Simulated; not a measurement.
Reaction (redistribution): `CN1[SiH2][SiH2]1` + `O/C=C/BF` → `CN1[SiH2][SiH]1F` + `B/C=C/O`

Calculated with an electronic-structure code (gas phase, PBE0-D4/def2-TZVP geometries, no zero-point term in ΔE). CBS: MP2 limit from def2 TZ/QZ plus the TZ coupled-cluster correction, frozen cores. This one scheme is used for every species. Double bonds are as drawn, so ΔE can hold a change between cis and trans. DFT in def2-TZVPP. One conformer a species, not always the lowest.

```tsv
level	ΔE (eV)
ωB97M-V	-0.02
MP2/def2-TZVPP	-0.05
```

(1) What does CCSD(T)/CBS give? (An estimate is asked.)

Largest T1 diagnostic among the species: 0.014.

## Answers

(1) Computed: -0.06 eV. The listed levels differ from it by 0.04, 0.01 eV.

CCSD(T)/CBS has its own doubt, a few kJ/mol and more with outer-core shells, so smaller differences from it don't rank the levels.

Wall-clock times of runs on species here: PBE0-D4/def2-TZVP vibrational analysis (3 runs), 1.8 to 3.5 min each. They ran on 2 to 4 threads of Arm Neoverse V1 or Arm Neoverse V2 (where recorded). Some shared hosts; development build.
